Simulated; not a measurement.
Program: an electronic-structure code.

The input (input.yaml):

```yaml
crystal:
  periodic: [false, false, false]
  atoms:
    - { symbol: Zr, position_ang: [-0.117445, -0.099675, 0.310062] }
    - { symbol: Cl, position_ang: [0.992705, -0.916945, 2.317614] }
    - { symbol: F, position_ang: [1.428031, 0.100368, -0.802142] }
    - { symbol: F, position_ang: [-0.72494, 1.729304, 0.193489] }
    - { symbol: O, position_ang: [-1.11294, -1.393285, -0.712442] }
    - { symbol: H, position_ang: [-1.237151, -1.979882, -1.438879] }
    - { symbol: "N", position_ang: [-2.123851, -0.17337, 1.777227] }
    - { symbol: H, position_ang: [-2.679742, -0.894645, 1.339694] }
    - { symbol: Si, position_ang: [-3.075051, 1.328786, 2.03687] }
    - { symbol: H, position_ang: [-4.201596, 1.018064, 2.946777] }
    - { symbol: H, position_ang: [-2.193757, 2.321383, 2.669076] }
    - { symbol: H, position_ang: [-3.603543, 1.758511, 0.733515] }
    - { symbol: H, position_ang: [-1.799218, -0.561614, 2.65134] }
basis:
  gaussian: { orbitals: def2-SVP }
hamiltonian:
  xc: hf
neb:
  order_check: false
  images: 7
  f_tol: 0.5
  max_iterations: 8
  final_atoms:
    - { symbol: Zr, position_ang: [-0.83244008, 0.23197946, 0.00219166] }
    - { symbol: Cl, position_ang: [0.55699474, -2.36813448, 2.92291203] }
    - { symbol: F, position_ang: [0.6749752, 0.3435027, 1.22183793] }
    - { symbol: F, position_ang: [-0.75056472, 1.7816467, -1.12568098] }
    - { symbol: O, position_ang: [-0.79318834, -1.390051, -1.00423267] }
    - { symbol: H, position_ang: [-0.68818012, -2.18499184, -1.49652788] }
    - { symbol: "N", position_ang: [-2.57928948, 0.27571195, 1.06673209] }
    - { symbol: H, position_ang: [-3.10823311, -0.58485265, 1.08082397] }
    - { symbol: Si, position_ang: [-3.32914683, 1.54683882, 1.99597664] }
    - { symbol: H, position_ang: [-3.53805237, 1.14877253, 3.40922533] }
    - { symbol: H, position_ang: [-2.40857273, 2.71011436, 1.95046428] }
    - { symbol: H, position_ang: [-4.64348523, 1.94994651, 1.4388069] }
    - { symbol: H, position_ang: [0.99068506, -1.22348305, 2.5596717] }
  initial_path: idpp
  optimiser: bfgs
```

Run as:

```bash
$ dft run input.yaml --threads 4 --pin off --max-ram 5120MiB --backend cpu --events-out ev --progress --plain --runs-dir out
```

**Question.** What happens when this is run?

**Answer.** The program refused the input.

```
Error: YAML parse error: error: line 41 column 14: unknown variant `bfgs`, expected one of quadratic_models, fire, lbfgs
  --> <input>:41:14
   |
39 |     - { symbol: H, position_ang: [0.99068506, -1.22348305, 2.5596717] }
40 |   initial_path: idpp
41 |   optimiser: bfgs
   |              ^ unknown variant `bfgs`, expected one of quadratic_models, fire, lbfgs
```

Cost: the run behind this (13 atoms in its input) lasted 0.02 s of wall time on 4 threads of Arm Neoverse V2. The host was shared with other jobs. The program was a development build.
